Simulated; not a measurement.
An input meant for Si(NH2)Cl3 (SiNCl₃H₂) (charge 0, singlet; scaled by 0.96).

```yaml
crystal:
  periodic: [true, true, true]
  atoms:
    - {symbol: Si, position_ang: [0.005508, 0.012433, -0.546463]}
    - {symbol: N, position_ang: [0.081162, 0.145126, 1.088733]}
    - {symbol: H, position_ang: [0.689902, -0.439763, 1.590082]}
    - {symbol: H, position_ang: [-0.736613, 0.345763, 1.593700]}
    - {symbol: Cl, position_ang: [1.857933, -0.020783, -1.240693]}
    - {symbol: Cl, position_ang: [-0.991981, 1.573148, -1.241812]}
    - {symbol: Cl, position_ang: [-0.905911, -1.615925, -1.243547]}
basis:
  gaussian: {orbitals: 6-31G, nuclear_model: gaussian}
hamiltonian: {xc: {name: revPBE0}, dispersion: d4, pseudopotentials: {relativity: none}}
scf: {omitted_lower_state_checks: [starts]}
output: {forces: true}
```

```sh
$ dft run in.yaml --threads 4 --pin off --events-out ev --progress --plain --max-ram 3916MiB
```

Shortened log:

```
Error: YAML parse error: error: line 2 column 3: crystal: missing field `lattice` (a structure is typed as `lattice` and `atoms`, a molecule's as `atoms` in Å alone, or read from a run's directory, `checkpoint`)
 --> <input>:2:3
1 | crystal:
2 |   periodic: [true, true, true]
3 |   atoms:
4 |     - {symbol: Si, position_ang: [0.005508, 0.012433, -0.546463]}
```

In this input the species is marked periodic without a cell. The input was rejected before any iteration.

The calculation behind this (7 atoms in its input) lasted 0.05 s of wall time on 4 threads of Intel Xeon at 2.5 GHz. The host was shared with other jobs. The program was a development build.
